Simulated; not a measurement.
`CN[SiH](C)N` + H₂O → `CN[SiH](C)O` + NH₃  (formal hydrolysis of the Si–N bond)

Calculated with an electronic-structure code (gas phase, PBE0-D4/def2-TZVP geometries, no zero-point term in ΔE). CBS: MP2 limit from def2 TZ/QZ plus the TZ coupled-cluster correction, frozen cores. This one scheme is used for every species. DFT in def2-TZVPP. B3LYP here is the variant with VWN-RPA as its local correlation; programs differ in this. One conformer a species, not always the lowest.

| level | ΔE (kJ/mol) | difference from CCSD(T)/CBS |
| --- | --- | --- |
| r2SCAN-D4 | -50.8 | -4.1 |
| PBE0-D4 | -45.9 | 0.8 |
| ωB97X-V | -49.7 | -3.0 |
| ωB97M-V | -49.2 | -2.5 |
| B2PLYP | -51.9 | -5.2 |
| PBE | -48.6 | -1.9 |
| r2SCAN | -51.5 | -4.8 |
| B3LYP | -53.0 | -6.3 |
| HF/def2-TZVPP | -55.8 | -9.1 |
| MP2/def2-TZVPP | -48.0 | -1.3 |
| SCS-MP2/def2-TZVPP | -50.0 | -3.3 |
| CCSD/def2-TZVPP | -49.6 | -2.9 |
| CCSD(T)/def2-TZVPP | -49.0 | -2.3 |
| HF/CBS(def2) | -55.7 | -9.0 |
| MP2/CBS(def2) | -45.6 | 1.1 |
| CCSD/CBS(def2) | -47.3 | -0.6 |
| CCSD(T)/CBS | -46.7 | 0 |

Largest T1 diagnostic among the species: 0.010.

In def2-TZVPP, CCSD(T) changes the Hartree–Fock value by +6.8 kJ/mol (the triples alone add +0.6 kJ/mol) and MP2 changes it by +7.8 kJ/mol. The D4 term adds +3.6 kJ/mol with B3LYP and +2.0 kJ/mol with PBE0; it sums over pairs of atoms, weighted by their polarisabilities, and B3LYP, whose exchange is more repulsive, gets the larger term.

CCSD(T)/CBS has its own doubt, a few kJ/mol and more with outer-core shells, so smaller differences from it don't rank the levels.

Wall times of runs on species here (3 to 15 atoms): B97M-V/def2-TZVPP single point (3 runs), 0.55 to 12 s each; r2SCAN-D4/def2-TZVPP single point (4 runs), 0.45 to 6 s each; PBE0-D4/def2-TZVP vibrational analysis (3 runs), 0.8 s to 3.7 min each; CCSD(T)/def2-TZVPP single point (4 runs), 0.3 s to 14 min each. They ran on 2 to 4 threads of various AMD EPYC and Arm Neoverse processors (where recorded). Some hosts were shared with other jobs. The program was a development build.
